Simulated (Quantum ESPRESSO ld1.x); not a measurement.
Pa7+, configuration [Hg] 6p4.

Calculated with ld1.x of Quantum ESPRESSO 7.5: scalar-relativistic Kohn-Sham, LDA (Slater exchange, VWN5 correlation), spin-polarised, spherical densities, point nucleus; open shells are filled with parallel spins first.

Energy parts (eV):
| part | energy |
|---|---|
| total | -739660.6 |
| kinetic | 866883.4 |
| electron-nucleus | -1862960.0 |
| Hartree | 268554.2 |
| exchange-correlation | -12138.2 |

Orbitals (lengths in bohr, moments of r in powers of bohr; r(max) is where P^2 peaks; r(90%) holds 90 % of the orbital's charge):
orbital  occ.  eigenvalue (eV)  r(max)  r(90%)
1s up       1          -113058  0.0083  0.0257
1s down     1          -113058  0.0083  0.0257
2s up       1         -21123.3   0.049  0.0909
2s down     1         -21123.3   0.049  0.0909
2p up       3         -17624.8   0.042  0.0886
2p down     3         -17624.7   0.042  0.0886
3s up       1         -5378.45   0.139   0.221
3s down     1         -5378.38   0.139   0.221
3p up       3         -4405.14   0.141   0.231
3p down     3         -4405.06   0.141   0.231
3d up       5         -3547.91   0.116   0.217
3d down     5         -3547.84   0.116   0.217
4s up       1         -1424.86   0.309   0.466
4s down     1         -1424.75   0.309   0.466
4p up       3         -1106.81   0.329   0.507
4p down     3         -1106.69   0.329   0.507
4d up       5         -782.649   0.335   0.539
4d down     5         -782.522   0.335   0.539
4f up       7         -437.120   0.290   0.562
4f down     7         -436.990   0.290   0.562
5s up       1         -381.566   0.645   0.959
5s down     1         -381.294   0.645   0.959
5p up       3         -283.174   0.715    1.09
5p down     3         -282.868   0.715    1.09
5d up       5         -178.373   0.813    1.30
5d down     5         -177.902   0.813    1.29
6s up       1         -124.747    1.35    1.98
6s down     1         -123.202    1.34    1.98
6p up       3         -97.1307    1.55    2.30
6p down     1         -95.4282    1.54    2.31

The highest occupied level is 6p down at -95.428 eV. Spin moment in Bohr magnetons: 2. For comparison, the ionisation energy in NIST's Atomic Spectra Database is 99 eV (theoretical). In exact Kohn-Sham theory the highest level is minus the ionisation energy, but local and semilocal functionals leave it too shallow, through self-interaction and a potential that decays too fast; potentials with the right tail come closer.

Beside tabulated values, note that scalar-relativistic runs lack spin-orbit coupling.

The calculation behind this took 0.9 s on one thread (processor not recorded).
